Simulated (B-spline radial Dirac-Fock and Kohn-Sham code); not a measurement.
**Magnetic form factor of the 5f shell of Cm⁸⁺**

System: curium as Cm⁸⁺ in the configuration [Xe] 4f14 5d10 5f5 6s2 6p3.

Model: relativistic Hartree-Fock (Dirac-Fock) wave functions, averaged over the configuration. Program: an atomic code on a B-spline grid. ⟨j_K⟩ is the integral of the 5f radial density with the spherical Bessel function j_K(4πsr), s = sin θ/λ.

```
s (Å⁻¹)     ⟨j0⟩     ⟨j2⟩    ⟨j4⟩    ⟨j6⟩
      0   1.0000   0.0000  0.0000  0.0000
   0.05   0.9770   0.0092  0.0000  0.0000
    0.1   0.9110   0.0349  0.0005  0.0000
   0.15   0.8105   0.0725  0.0024  0.0001
    0.2   0.6876   0.1153  0.0068  0.0003
   0.25   0.5554   0.1568  0.0145  0.0009
    0.3   0.4257   0.1912  0.0257  0.0022
   0.35   0.3075   0.2151  0.0397  0.0046
    0.4   0.2068   0.2269  0.0555  0.0082
   0.45   0.1260   0.2272  0.0716  0.0133
    0.5   0.0651   0.2176  0.0866  0.0196
    0.6  -0.0054   0.1785  0.1089  0.0348
    0.7  -0.0271   0.1288  0.1180  0.0504
    0.8  -0.0225   0.0820  0.1146  0.0632
    0.9  -0.0078   0.0451  0.1021  0.0713
      1   0.0078   0.0195  0.0849  0.0742
    1.1   0.0200   0.0041  0.0663  0.0725
    1.2   0.0276  -0.0034  0.0488  0.0673
    1.4   0.0306  -0.0042  0.0215  0.0513
    1.6   0.0243   0.0025  0.0058  0.0340
```

Radial moments of the shell: ⟨r²⟩ = 1.264, ⟨r⁴⟩ = 2.624, ⟨r⁶⟩ = 8.272 in powers of bohr.

Values without a named source are computed, but for edge energies of neutral atoms, which are taken from tables.
